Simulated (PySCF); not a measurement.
## Where the electron goes

Compound: C2H8PSi (charge +1).
Z-matrix (Å and degrees, GFN2-xTB geometry), rows numbered from 1:
```
Si
C   1  1.9501
C   2  1.5335  1  120.48
P   3  1.7897  2   64.81  1  -112.69
H   1  1.4569  2  104.68  3   159.83
H   1  1.4551  2  104.23  3   -77.90
H   1  1.4657  2  103.17  3    41.42
H   2  1.0870  1  114.55  3   142.78
H   3  1.0842  2  117.08  4   108.67
H   3  1.0847  2  118.57  4  -109.89
H   4  1.3700  2  122.14  3   100.01
H   4  1.3690  2  120.48  3   -99.93
```

Theory: TDDFT wB97X-D/def2-SVPD, vertical, gas phase, core orbitals frozen in the response (PySCF).

Kohn–Sham orbitals with the atoms that hold most of them (Löwdin shares over 4%, at most four atoms; ? is withheld):

```
orbital  ε (eV)                             atoms
 HOMO-3  -17.04   C2 21%, P4 19%, C3 19%, Si1 13%
 HOMO-2  -16.14    Si1 37%, H7 33%, C2 13%, H5 7%
 HOMO-1  -15.92                                 ?
   HOMO       ?                                 ?
   LUMO   -4.07   P4 41%, C2 20%, H11 10%, C3 10%
 LUMO+1   -2.96  P4 35%, H11 19%, H12 16%, Si1 7%
 LUMO+2   -2.59  P4 28%, H11 21%, C3 13%, Si1 13%
```

Task: Which atoms hold the HOMO-1, and with what shares?

Result: Si1 (bonded to C and 3 H) 33%; H5 (bonded to Si) 23%; H6 (bonded to Si) 16%; C2 (bonded to C, P, Si and H) 12%. By element: hydrogen 39% or more, silicon 33%, carbon 12% or more.

Task: Give the leading atoms of the HOMO.

Result: C2 (bonded to C, P, Si and H) 25%; P4 (bonded to 2 C and 2 H) 22%; Si1 (bonded to C and 3 H) 18%; C3 (bonded to C, P and 2 H) 15%. By element: carbon 39%, phosphorus 22%, silicon 18%.

Task: What is the HOMO energy, and the HOMO–LUMO gap?

Result: ε(HOMO) = -15.64 eV; the gap is 11.57 eV (0.4254 hartree).

Task: How does S1 compare with the orbital gap of 11.57 eV?

Result: S1 is at 6.97 eV (f = 0.062), 4.60 eV below the gap, made of HOMO→LUMO (72%), HOMO-1→LUMO (16%). 

Task: One configuration dominates each of S1 and S4. Which, and how do the shares of the two leading atoms of either orbital change from the occupied to the empty one?

Result: 
- S1 (6.97 eV, f 0.062), HOMO→LUMO (72%): C2 25% → 20%, P4 22% → 41%
- S4 (8.05 eV, f 0.017), HOMO→LUMO+1 (77%): C2 25% → at most 8%, P4 22% → 35%, H11 at most 15% → 19%

Cost: the TDDFT wB97X-D/def2-SVPD run behind this (12 atoms in its input) needed 48 s of wall time on one thread (processor not recorded).
